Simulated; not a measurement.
Results of a calculation; reference values are marked as such.
Species: the seaborgium ion Sg2+. Configuration: [Hg] 5f14 6p4 6d3 7s1 6f2 (not the ground configuration). Code: a radial shooting solver on a logarithmic mesh with Libxc functionals. Model: Dirac Kohn-Sham, PBE, spin-unpolarised, spherical densities, finite nucleus; open shells are shared between the two j in proportion to 2j + 1; Fermi nuclear charge, rms radius 5.97 fm (estimated from 0.836 A^(1/3) + 0.57 fm). Some entries of the table are withheld. Estimate them.

orbital      occ.  eigenvalue (hartree)  <r> (bohr)
1s1/2           2                   (1)         (2)
2s1/2           2             -1201.977         (3)
2p1/2           2                   (4)     0.03523
2p3/2           4                   (5)     0.04757
3s1/2           2             -317.6505      0.1176
3p1/2           2             -301.2831      0.1093
3p3/2           4             -231.3602      0.1313
3d3/2           4             -205.7006      0.1122
3d5/2           6             -192.9530      0.1184
4s1/2           2             -88.53252      0.2528
4p1/2           2             -80.69921      0.2488
4p3/2           4             -61.23046      0.2897
4d3/2           4             -48.96569      0.2820
4d5/2           6             -45.64685      0.2933
4f5/2           6             -29.49936      0.2738
4f7/2           8             -28.54711      0.2791
5s1/2           2             -22.42323      0.5067
5p1/2           2             -19.04928      0.5181
5p3/2           4             -13.74513      0.6017
5d3/2           4              -8.81944      0.6465
5d5/2           6              -8.04788      0.6733
6s1/2           2              -4.54996       1.072
6p1/2     1.33333              -3.43403       1.159
6p3/2     2.66667              -2.44679       1.385
5f5/2           6              -2.42850      0.8388
5f7/2           8              -2.28939      0.8600
6d3/2         1.2              -1.17265       1.789
6d5/2         1.8              -1.08667       1.879
7s1/2           1              -1.06272       2.441
6f5/2    0.857143                   (6)       4.205
6f7/2     1.14286                   (7)       4.268

Answer. 
(1) 1s1/2 eigenvalue (hartree): -6069.268
(2) 1s1/2 <r> (bohr): 0.01088
(3) 2s1/2 <r> (bohr): 0.04470
(4) 2p1/2 eigenvalue (hartree): -1167.777
(5) 2p3/2 eigenvalue (hartree): -874.8498
(6) 6f5/2 eigenvalue (hartree): -0.28318
(7) 6f7/2 eigenvalue (hartree): -0.28015

Run time: the calculation behind this took 0.31 s (wall time) on one thread (processor not recorded).
